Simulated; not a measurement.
`O=C=N[SiH2]F` + `OC(O)F` → `OC(F)O[SiH2]F` + `N=C=O`  (ligand exchange at the Si–N bond)

Computed with an electronic-structure code on PBE0-D4/def2-TZVP structures; ΔE is electronic, products minus reactants. CBS: MP2 limit from def2 TZ/QZ plus the TZ coupled-cluster correction, frozen cores. This one scheme is used for every species. One conformer a species, not always the lowest.

| species | MP2/def2-TZVPP energy (Eh) |
| --- | --- |
| `O=C=N[SiH2]F` | -557.89681 |
| `OC(O)F` | -289.81019 |
| `OC(F)O[SiH2]F` | -679.29696 |
| `N=C=O` | -168.41232 |

Work out ΔE.

ΔE = (-679.29696) + (-168.41232) − (-557.89681) − (-289.81019) = -0.00228 Eh = -0.06 eV. CCSD(T)/CBS gives -0.09 eV.

Largest T1 diagnostic among the species: 0.018.

In def2-TZVPP, CCSD(T) changes the Hartree–Fock value by −0.08 eV (the triples alone add −0.02 eV) and MP2 changes it by −0.06 eV. From PBE to PBE0 (25 % exact exchange), in def2-TZVPP and without D4, ΔE moves by +0.03 eV.

Wall times of runs on species here: PBE0-D4/def2-TZVP vibrational analysis (3 runs), 16 to 87 s each. They ran on 2 threads of Arm Neoverse V1 (where recorded). Some shared hosts; development build.
